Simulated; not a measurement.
Correlation energies from several functionals, in hartree. Species: Ar [Ar]; Bk51+ [Kr] 4d10; Pd [Kr] 4d10; Ge3+ [Ar] 3d10 4s1. Calculated with a radial shooting solver on a logarithmic mesh with Libxc functionals: non-relativistic Kohn-Sham, exchange-only B88, spin-polarised, spherical densities, point nucleus. Every spin shell is full or empty, so the densities are truly spherical. Functionals are evaluated on that one density, not self-consistently.

| functional | Ar | Bk51+ | Pd | Ge3+ |
|---|---|---|---|---|
| PW92 | -1.4227 | -5.8678 | -4.3387 | -2.7106 |
| Wigner | -0.92942 | -2.5600 | -2.4550 | -1.5359 |
| Chachiyo | -1.3968 | -5.8314 | -4.2794 | -2.6713 |
| PBE | -0.70271 | -2.9509 | -2.4106 | -1.4249 |
| LYP | -0.75101 | -2.6441 | -2.3143 | -1.4359 |
| P86 | -0.79863 | -3.6487 | -2.7320 | -1.6156 |
| PW91 | -0.76709 | -3.2956 | -2.6038 | -1.5511 |
| AM05 | -1.2923 | -5.5075 | -4.0346 | -2.5023 |
| OP (B88) | -0.72481 | -2.6535 | -2.2447 | -1.3919 |
| TPSS | -0.70720 | -2.9539 | -2.4124 | -1.4266 |
| revTPSS | -0.72449 | -2.9702 | -2.4433 | -1.4461 |
| B95 | -0.81460 | -4.1579 | -2.9191 | -1.7244 |
| Tao-Mo | -0.64844 | -2.8735 | -2.3257 | -1.3613 |

Cost: 4 timed runs behind this took 0.21 to 0.36 s of wall time each, on one thread (processor not recorded).
